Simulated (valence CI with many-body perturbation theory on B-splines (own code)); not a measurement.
Values are calculated unless marked as measured or tabulated.
**Basis-set convergence for Cm LXVI**

Level of theory: configuration interaction combined with many-body perturbation theory (CI+MBPT): three valence electrons over a frozen Dirac-Fock core [Ar] 3d10, a basis of 9 s, 9 p, 8 d, 6 f, 3 g, 1 h functions for each j, with the one-electron correlation potential Σ1, the two-electron term Σ2, the three-electron term Σ3, Breit, model QED; selected CI, second order for the rest, scaled by the run's own slope (own B-spline code, finite nucleus).

The last digits are not significant, and no measured levels were compared; by estimate large intervals hold to a few tenths of a per cent, small ones and those within an open d or f shell to about a per cent.

The reference run has the lowest level (4s^2 4p1/2) J=1/2 and an ionisation energy of 4884.08 eV. Its largest variational space holds 9138 state functions.

Levels are named by their leading jj configuration (3d3/2^4 stands for four electrons in 3d with j = 3/2), which in mixed levels can hold well under half, so a name can repeat and another be missing. Letters in brackets count levels of one name in rising energy.

Changed runs:
A. basis 6 s, 6 p, 5 d, 3 f, 1 g
B. basis 5 s, 5 p, 4 d, 2 f

Excitation energies of the reference run in cm⁻¹, and shifts in cm⁻¹:

```
                     Level  Reference       A      B
        (4s 4p1/2^2) J=1/2    1291170     -11    +52
        (4s^2 4p3/2) J=3/2    3218960     -67   -182
(4s 4p1/2 4p3/2) J=3/2 [a]    4341280    -239   -791
    (4s 4p1/2 4p3/2) J=5/2    4444980     -88   -221
(4s 4p1/2 4p3/2) J=3/2 [b]    4579860     -14    +98
    (4s 4p1/2 4p3/2) J=1/2    4600780     -16   +117
        (4s^2 4d3/2) J=3/2    5186580     +93   +798
        (4s^2 4d5/2) J=5/2    5813850     +32   +556
     (4p1/2^2 4p3/2) J=3/2    5862580     -97   -180
(4s 4p1/2 4d3/2) J=3/2 [a]    6209620    -215   -477
    (4s 4p1/2 4d3/2) J=5/2    6308230     -74    +90
    (4s 4p1/2 4d3/2) J=1/2    6460180     +40   +747
    Ionisation energy (eV)    4884.08  -0.034  -0.11
```

Timing: 3 timed runs behind this took 34 to 58 s of wall time each, on one thread of Arm Neoverse N1. The hosts were shared with other jobs, which can slow a run.
